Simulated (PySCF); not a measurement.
Screening by computed properties: pick the candidate that meets the target.

All species are isolated and taken at one optimised geometry, non-relativistic unless stated; the electronic structure was computed with PySCF and density fitting.

Dipoles, sizes and rotational constants follow the conformer. The torsions of the flexible species, by atom-mapped SMILES:
- `[CH3:1][CH:2]([CH3:3])[C:4]([CH3:5])([CH3:6])[NH:7][CH:8]=[O:9]`: C1–C2–C4–C5 -54°, C2–C4–N7–C8 -176°, C4–N7–C8–O9 2°
- `[CH3:1][CH2:2][P@@:3](=[NH:4])([C:5]([CH3:6])=[O:7])[CH:8]1[CH2:9][CH2:10]1`: C1–C2–P3–N4 68°, C2–P3–C5–C6 -125°, C2–P3–C8–C9 166°
- `[CH3:1][O:2][SiH2:3][CH2:4][CH2:5][Si@H:6]([CH3:7])[Cl:8]`: C1–O2–Si3–C4 179°, O2–Si3–C4–C5 180°, Si3–C4–C5–Si6 179°, C4–C5–Si6–C7 177°
- `[CH3:1][CH2:2][C:3](=[O:4])[N:5]([CH2:6][CH3:7])[CH2:8][CH3:9]`: C1–C2–C3–O4 -5°, C2–C3–N5–C6 180°, C3–N5–C6–C7 -92°, C3–N5–C8–C9 -93°

(1) Wanted: dipole moment above 3 D (PBE0/pcSseg-1) and HOMO energy below -7 eV (PBE0/pcSseg-1), at GFN2-xTB geometries. Which candidate meets both?
A. `CCC(=O)N(CC)CC`
B. `CC(NC=O)(C)C(C)C`
C. `CO[SiH2]CC[Si@H](C)Cl`
D. `CC[P@@](=N)(C(C)=O)C1CC1`

## Answers

(1) B. Computed values:
| species | dipole moment | HOMO energy |
| --- | --- | --- |
| CC[P@@](=N)(C(C)=O)C1CC1 | 1.96 D | -6.62 eV |
| CO[SiH2]CC[Si@H](C)Cl | 2.29 D | -7.82 eV |
| CCC(=O)N(CC)CC | 3.74 D | -6.78 eV |
| CC(NC=O)(C)C(C)C | 3.89 D | -7.21 eV |

Time and hardware: 4 timed runs behind this (PBE0/pcSseg-1 NMR shielding; inputs of 21 to 24 atoms) took 46 to 75 s of wall time each, on one thread of Arm Neoverse N1 or Arm Neoverse V1 (where recorded). Some hosts were shared with other jobs.
